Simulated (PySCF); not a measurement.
Isomers C$_{6}$H$_{9}$ClO$_{2}$:

A. SMILES [C@@H]1(C(=O)Cl)[C@](OC)(C)C1
B. `C(/C=C(/CC)OC)(=O)Cl`
C. `InChI=1S/C6H9ClO2/c1-3-6(8)9-5(2)4-7/h2-4H2,1H3`
D. `O(C)[C@@H]1C[C@]1(C)C(=O)Cl`

Spectrum 1. ¹H NMR (500 MHz, computed): δ 6.25 (br s, 1H), 5.49 (br s, 1H), 4.05 (s, 2H), 2.49 (q, 2H), 1.20 (t, 3H). ¹³C{¹H} NMR (computed): δ 178.4 (C), 159.7 (C), 112.8 (CH2), 53.2 (CH2), 32.1 (CH2), 10.5 (CH3).

Spectrum 2. ¹H NMR (500 MHz, computed): δ 3.58 (s, 3H), 2.36 (m, 1H), 1.61 (m, 1H), 1.58 (s, 3H), 1.45 (m, 1H). ¹³C{¹H} NMR (computed): δ 182.1 (C), 76.2 (C), 57.5 (CH3), 40.0 (CH), 31.3 (CH2), 15.2 (CH3).

Spectrum 3. ¹H NMR (500 MHz, computed): δ 3.40 (s, 3H), 3.24 (m, 1H), 1.99 (m, 1H), 1.46 (s, 3H), 1.08 (m, 1H). ¹³C{¹H} NMR (computed): δ 180.4 (C), 76.4 (CH), 61.7 (CH3), 35.4 (C), 29.8 (CH2), 23.8 (CH3).

Spectrum 4. ¹H NMR (500 MHz, computed): δ 5.23 (s, 1H), 3.94 (s, 3H), 2.27 (q, 2H), 1.18 (t, 3H). ¹³C{¹H} NMR (computed): δ 183.0 (C), 166.8 (C), 104.3 (CH), 55.0 (CH3), 26.3 (CH2), 11.1 (CH3).

Method: GIAO PBE0/pcSseg-1 shieldings, GFN2-xTB geometry, in PySCF 2.14.0 with density-fitted response routines (one conformer, isolated molecule, averaged over atoms made equivalent by symmetry, fast rotation or ring inversion, no relativistic terms).

δ = σ(ref) − σ, references computed at the same level: TMS for ¹H, ¹³C. Where no couplings were computed, multiplicities follow the n + 1 count of equivalent neighbours, and m marks all less simple cases (inequivalent or close neighbours, rings, F or P nearby). Shifts are as computed. Against solution values, carbons near 30 ppm lie about +3 ppm off and those near 130 ppm about +5 ppm; carbons on Cl a further +6 ppm. Of 1211 compounds with measured shifts, 218 miss one by over three times the rms of a fit or turn the order of signals round; such compounds aren't used in these exercises. Carbons bonded to Cl come out too deshielded.

Match each spectrum to its structure.

Results:

1–C, 2–A, 3–D, 4–B.

- Spectrum 1 (C): 6 ¹³C signals; δC 178.4 is an ester carbonyl carbon; δC 159.7 is an alkene carbon bearing oxygen.
- Spectrum 2 (A): 6 ¹³C signals; δC 76.2 is a three-membered-ring carbon; δC 57.5 is a methyl carbon bonded to O.
- Spectrum 3 (D): 6 ¹³C signals; δC 76.4 is a three-membered-ring carbon; δC 61.7 is a methyl carbon bonded to O.
- Spectrum 4 (B): 6 ¹³C signals; δC 183.0 is an alkene carbon bearing oxygen; δC 104.3 is a β carbon of an enol-ether or enamine type C=C.

Time and hardware: 4 timed runs behind this (PBE0/pcSseg-1 NMR shielding; inputs of 18 atoms) took 29 s to 2.4 min of wall time each, on one thread of AMD EPYC 9R45 or Arm Neoverse N1 (where recorded). Some hosts were shared with other jobs.
